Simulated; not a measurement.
Pulling on the Si3–H4 bond in H4MgSi (SMILES [MgH][SiH3]) (multiplicity 1 held, fragments rigid). Energies count from the point at 1.491 Å.
Geometry at that point (charge 0, multiplicity 1):
```tsv
atom	x (Å)	y (Å)	z (Å)
Mg	-1.2739	-0.6992	-0.1785
H	-2.7546	-1.5120	-0.3860
Si	0.9718	0.5334	0.1362
H	1.6131	0.2497	1.4524
H	0.8377	2.0169	0.0636
H	1.9863	0.1688	-0.8943
```

R- and RO- levels are restricted; in cc, def2 and unpolarised 6-31G sets they are followed outwards from rest. Unrestricted levels (U-) break spin symmetry where that is lower. Curves can end on different states.

Cores are frozen in the correlated methods.

The values were computed with an electronic-structure code (Gaussian basis) for Hartree–Fock, density functionals and correlated methods.

Question: One of these levels gives 647.7 kJ/mol for the energy at R = 4.772 Å. Which one is it?
A) R-CCSD/def2-TZVPP
B) R-HF/def2-TZVPP
C) U-r2SCAN/def2-TZVPP
D) R-MP2/def2-TZVPP

Answer: B, R-HF/def2-TZVPP. The others give 352.4 (U-r2SCAN/def2-TZVPP), 514.5 (R-MP2/def2-TZVPP), 410.2 (R-CCSD/def2-TZVPP). This far out, CCSD on a closed-shell reference ends too high, as R-HF and R-MP2 do by more: that is a failure of these methods, not the bond's true energy.

Doubts at one or more of the structures used: a restricted determinant that unrestricted orbitals would lower (R-HF/def2-TZVPP, R-MP2/def2-TZVPP, R-CCSD/def2-TZVPP); a spin-contaminated determinant (U-r2SCAN/def2-TZVPP); other coupled-cluster roots lie near (R-CCSD/def2-TZVPP); T1 above 0.05 (R-CCSD/def2-TZVPP).

The program is a code for electronic structure.
